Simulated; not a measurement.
Gas-phase electronic energies from the program, PBE0-D4/def2-TZVP geometries. CCSD(T)/CBS is the MP2 limit (def2-TZVPP, def2-QZVPP) plus CCSD(T) − MP2 in def2-TZVPP, frozen cores. This one scheme is used for every species. DFT in def2-TZVPP. B3LYP here is the variant with VWN-RPA as its local correlation; programs differ in this. Each species was taken in one conformer, which may not be the lowest.

Reaction (formal exchange of groups at the Si–O bond): `BO[SiH2]S[SiH3]` + CH₄ → `C[SiH2]S[SiH3]` + `BO`

CCSD(T)/CBS gives +94.0 kJ/mol.

Another level gave +82.0 kJ/mol. Which?
A. HF/def2-TZVPP
B. B3LYP/def2-TZVPP
C. B3LYP-D4/def2-TZVPP
D. PBE-D4/def2-TZVPP

D. PBE-D4 82.0, B3LYP 92.7, HF/def2-TZVPP 105.4, B3LYP-D4 97.4 kJ/mol.

Largest T1 diagnostic among the species: 0.014.

The D4 term adds +4.6 kJ/mol with B3LYP and +2.7 kJ/mol with PBE0; it sums over pairs of atoms, weighted by their polarisabilities, and B3LYP, whose exchange is more repulsive, gets the larger term. From PBE to PBE0 (25 % exact exchange), in def2-TZVPP and without D4, ΔE moves by +3.4 kJ/mol.

CCSD(T)/CBS has its own doubt, a few kJ/mol and more with outer-core shells, so smaller differences from it don't rank the levels.

Wall-clock times of runs on species here (5 to 12 atoms): PBE-D4/def2-TZVPP single point (4 runs), 0.3 to 3.5 s each on 2 to 4 threads; MP2/def2-QZVPP single point (2 runs), 7.5 to 35 s each on 4 threads. They ran on AMD EPYC 9R45 or Arm Neoverse V1 (where recorded). Some hosts were shared, so the times are rough. The program was a development build.
